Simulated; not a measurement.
A made-up structure of C₂H₃AlB, doublet:

```csv
atom,x (Å),y (Å),z (Å)
Al1,-1.0887,0.9375,-0.2310
C2,0.1158,-0.2321,0.7016
C3,1.2799,-1.0738,0.1265
B4,0.8374,-0.9823,1.5130
H5,-0.6401,2.4374,-0.4341
H6,-2.3966,0.3017,-0.8450
H7,1.8304,-1.3566,-0.7341
```

It is relaxed with PBE-D4/def2-SVP and then PBE0-D4/def2-TZVP. Atoms count as bonded within 1.22 times the sum of their covalent radii (H–H: 0.88 Å). The end point is not checked to be a true minimum.

Does its bonding change? (Judge from chemistry; the calculation decides.)

The calculation gives: No: no bond forms or breaks.

Where it ends: The first stage lowers the energy by 1.14 eV in 10 steps. It ends as C₂H₃AlB ([AlH2][C]1[B][CH]1):
Al1  (-1.077, 0.945, -0.317)
C2  (0.228, -0.267, 0.412)
C3  (1.294, -1.103, 0.213)
B4  (0.829, -0.985, 1.573)
H5  (-0.735, 2.489, -0.364)
H6  (-2.476, 0.366, -0.775)
H7  (1.876, -1.415, -0.644)
(Å)

Labels in which every atom is bracketed show which atoms are joined, not bond orders.

For scale, one of the runs: PBE0-D4/def2-TZVP relaxation, 148 basis functions, launched by `dft run in.yaml --threads 2 --pin off --events-out ev --progress --plain --max-ram 4352MiB`. Hardware: 2 CPU threads of an Arm Neoverse V1, shared host. Wall time about 19 s.
